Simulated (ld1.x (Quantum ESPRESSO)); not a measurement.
## Building the PAW potential for Pd (Z = 46) (PBEsol, scalar-relativistic).

The input file (ld1.x (Quantum ESPRESSO) 7.5):

```
&input
   title='Pd', zed=46., rel=1, dft='PBESOL', iswitch=3,
   config='[Kr] 4d10 5s0',
   nld=3, rlderiv=2.20, eminld=-8.0, emaxld=5.0, deld=0.04
 /
 &inputp
   pseudotype=3, lpaw=.true., tm=.true., lloc=-2, rcloc=1.55,
   nlcc=.true., new_core_ps=.true., rcore=0.25,
   which_augfun='BESSEL', rmatch_augfun=0.40,
   file_pseudopw='Pd.UPF', file_wfcaegen='ae.wfc', file_wfcncgen='nc.wfc', file_beta='beta', file_chi='chi', file_wfcusgen='us.wfc'
 /
6
4S  1  0   2.00   0.00  1.75  2.00  0.0
5S  2  0   0.00   0.00  1.75  2.00  0.0
4P  2  1   6.00   0.00  1.25  1.70  0.0
4P  2  1   0.00   0.80  1.25  1.70  0.0
4D  3  2  10.00   0.00  0.50  0.50  0.0
4D  3  2   0.00   0.60  0.50  0.50  0.0
 &test
   configts(1)='4s2 4p6 4d10 5s0'
 /
```

Command:

```bash
ld1.x < Pd.in > Pd.out
```

Output (shortened: banner, matrices, multipoles, cross overlaps and the repeated all-electron block are left out):

```
[... start of the log left out ...]
     s(2S/2S) =  1.000000  <r> =   0.1384  <r2> =    0.0226  r(max) =   0.1175
     s(2P/2P) =  1.000000  <r> =   0.1207  <r2> =    0.0178  r(max) =   0.0938
     s(3S/3S) =  1.000000  <r> =   0.3796  <r2> =    0.1648  r(max) =   0.3401
     s(3P/3P) =  1.000000  <r> =   0.3789  <r2> =    0.1668  r(max) =   0.3358
     s(4S/4S) =  1.000000  <r> =   0.9467  <r2> =    1.0170  r(max) =   0.8469
     s(4P/4P) =  1.000000  <r> =   1.0444  <r2> =    1.2538  r(max) =   0.9129
     s(3D/3D) =  1.000000  <r> =   0.3578  <r2> =    0.1527  r(max) =   0.2819
     s(4D/4D) =  1.000000  <r> =   1.5889  <r2> =    3.2425  r(max) =   1.1012
     s(5S/5S) =  1.000000  <r> =   3.4145  <r2> =   13.7121  r(max) =   2.6748

     ------------------------ End of All-electron run ------------------------

     --------------------- Generating PAW atomic setup --------------------

      Generating local potential from pseudized AE potential:
      Matching radius rcloc =   1.5500
      Enforcing V''(0)=0 (lloc=-2)

      Local pseudo, rcloc= 1.563 Estimated cut-off energy=    13.39 Ry

      Computing core charge for nlcc:

       r > 0.25 : true rho core
      Core charge pseudized with two Bessel functions
      Integrated core pseudo-charge :  20.72
      Wfc-us  4S rcutus= 2.006  Estimated cut-off energy=    14.54 Ry
      Wfc-us  5S rcutus= 2.006  Estimated cut-off energy=    29.54 Ry
      Wfc-us  4P rcutus= 1.684  Estimated cut-off energy=    30.09 Ry
      Wfc-us  4P rcutus= 1.684  Estimated cut-off energy=    56.50 Ry

 %%%%%%%%%%%%%%%%%%%%%%%%%%%%%%%%%%%%%%%%%%%%%%%%%%%%%%%%%%%%%%%%%%%%%%%%%%%%%%
     Error in routine invmat (5):
     error in DGETRF
 %%%%%%%%%%%%%%%%%%%%%%%%%%%%%%%%%%%%%%%%%%%%%%%%%%%%%%%%%%%%%%%%%%%%%%%%%%%%%%

     stopping ...
```

The run stopped because a PAW channel has rcut = rcutus, so it is not pseudised and its block of the matrix B = ⟨φ|χ⟩ is zero.

The run took about 0.13 s on one core of a shared server CPU.
